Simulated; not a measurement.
Fl, 114 electrons, occupied as [Rn] 5f14 6d10 7s2 7p2 (a chosen configuration; the ground configuration is not known).

Method: Dirac Kohn-Sham, PBE, spin-unpolarised, spherical densities, finite nucleus; open shells fill j = l - 1/2 first; Fermi nuclear charge, rms radius 6.1 fm (estimated from 0.836 A^(1/3) + 0.57 fm); computed with a radial shooting solver on a logarithmic mesh with Libxc functionals.

Energy parts (eV):
part                       energy
total                 -1353664.04
kinetic                1973328.11
electron-nucleus      -3786734.91
Hartree                 479598.31
exchange-correlation    -19855.54

Orbitals (lengths in bohr, moments of r in powers of bohr; r(90%) holds 90 % of the orbital's charge):
orbital  occ.  eigenvalue (eV)       <r^4>  r(90%)
1s1/2       2        -200917.2   5.567e-08  0.0182
2s1/2       2        -41181.59   6.574e-06  0.0631
2p1/2       2        -40230.38   3.359e-06  0.0528
2p3/2       4        -28217.14  0.00001081  0.0713
3s1/2       2        -11077.88   0.0002384   0.154
3p1/2       2        -10589.71   0.0001901   0.146
3p3/2       4        -7676.596   0.0004403   0.180
3d3/2       4        -6890.052   0.0002636   0.159
3d5/2       6        -6404.213   0.0003246   0.167
4s1/2       2        -3190.561    0.004468   0.319
4p1/2       2        -2946.373    0.004262   0.316
4p3/2       4        -2111.700    0.008739   0.377
4d3/2       4        -1727.626    0.008216   0.373
4d5/2       6        -1595.580    0.009728   0.389
4f5/2       6        -1092.261    0.007841   0.370
4f7/2       8        -1053.188    0.008479   0.377
5s1/2       2        -840.6288     0.06396   0.616
5p1/2       2        -729.6770     0.06903   0.629
5p3/2       4        -487.8353      0.1398   0.750
5d3/2       4        -325.1310      0.1818   0.804
5d5/2       6        -291.3296      0.2169   0.840
5f5/2       6         -98.3777      0.4348   0.999
5f7/2       8         -91.0080      0.4794    1.02
6s1/2       2        -157.9405       1.067    1.24
6p1/2       2        -116.8088       1.390    1.33
6p3/2       4         -64.2848       3.378    1.66
6d3/2       4         -17.0456       11.12    2.23
6d5/2       6         -12.7866       15.89    2.43
7s1/2       2         -13.1880       47.71    3.23
7p1/2       2          -4.9199       151.2    4.30
7p3/2       0          -1.4051        1052    6.97

The highest occupied level is 7p1/2 at -4.920 eV. Summed over all electrons, <r^2> = 83.73 bohr^2, which gives a Langevin (diamagnetic) susceptibility term of -66.3 x 10^-6 cm^3/mol. The density falls to 0.001 e/bohr^3 at r = 4.46 bohr. The electron density at the nucleus is 4.196e+07 e/bohr^3.

The run behind this took 0.22 s (wall time) on one thread (processor not recorded).
